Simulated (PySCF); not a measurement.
Here is a job for PySCF.
```python
from pyscf import gto, scf, mcscf, mp
import numpy

mol = gto.M(
    atom='''
Si    0.119482   -0.760597   -0.155714
S     1.357393    0.924546    0.375878
C     2.980241    0.101357    0.408473
N    -1.545729   -0.396078   -0.284284
C    -2.081948    0.277926   -1.439988
C    -2.369287   -0.222167    0.885845
H     0.263222   -1.752303    0.905544
H     0.561979   -1.226352   -1.466159
H     3.200842   -0.307158   -0.572602
H     3.713101    0.855954    0.672042
H     2.972772   -0.688424    1.152974
H    -1.463723    0.068113   -2.308679
H    -3.096188   -0.082268   -1.634136
H    -2.124307    1.363461   -1.294510
H    -2.430210    0.829773    1.187496
H    -1.960769   -0.797022    1.712594
H    -4.191597   -0.863203    0.507030
''',
    basis='sto-3g',
    charge=0,
    spin=0,
    verbose=4,
)

mf = scf.RHF(mol)
mf.kernel()
mc = mcscf.CASSCF(mf, 5, 4)
mc.fix_spin_(ss=0.0)
noons, natorbs = mcscf.addons.make_natural_orbitals(mp.MP2(mf).run())
mc.kernel(natorbs)
occ = numpy.linalg.eigvalsh(mc.fcisolver.make_rdm1(mc.ci, mc.ncas, mc.nelecas))[::-1]
ss = mc.fcisolver.spin_square(mc.ci, mc.ncas, mc.nelecas)[0]
print('natural occupations', occ.round(4), ' <S^2>', round(ss, 4))
```

Q: What does this run give for the SCF-reference HOMO-LUMO gap, number of basis functions, SCF-reference Mulliken (on the basis functions themselves) charges in atom order, SCF-reference dipole moment?

A: 
SCF-reference HOMO-LUMO gap: 12.48 eV
number of basis functions: 49
SCF-reference Mulliken (on the basis functions themselves) charges in atom order: Si1 0.79, S2 -0.07, C3 -0.27, N4 -0.47, C5 -0.08, C6 0.01, H7 -0.15, H8 -0.15, H9 0.06, H10 0.07, H11 0.06, H12 0.06, H13 0.07, H14 0.05, H15 0.05, H16 0.06, H17 -0.08
SCF-reference dipole moment: 1.36 D
